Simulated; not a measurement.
Values are calculated unless marked as measured or tabulated.
Ionisation of Th54+, [Kr], to Th55+, [Ar] 3d10 4s2 4p5, under several functionals. Scalar-relativistic Kohn-Sham, spin-polarised, spherical densities, finite nucleus; open shells are filled with parallel spins first (spin-orbit coupling, left out, can overturn this in heavy ions); a radial shooting solver on a logarithmic mesh with Libxc functionals. Known Delta-SCF values: BLYP 3451.7 eV. What does B86b exchange with PBE correlation give, and what is its highest occupied eigenvalue?

Answer. 3451.9 eV by Delta-SCF; the 4p eigenvalue is -3419.1 eV. NIST: 3375 eV (theoretical).

Time and hardware: 18 timed runs behind this needed 0.18 to 0.24 s of wall time each (median 0.22 s), on one thread (processor not recorded).
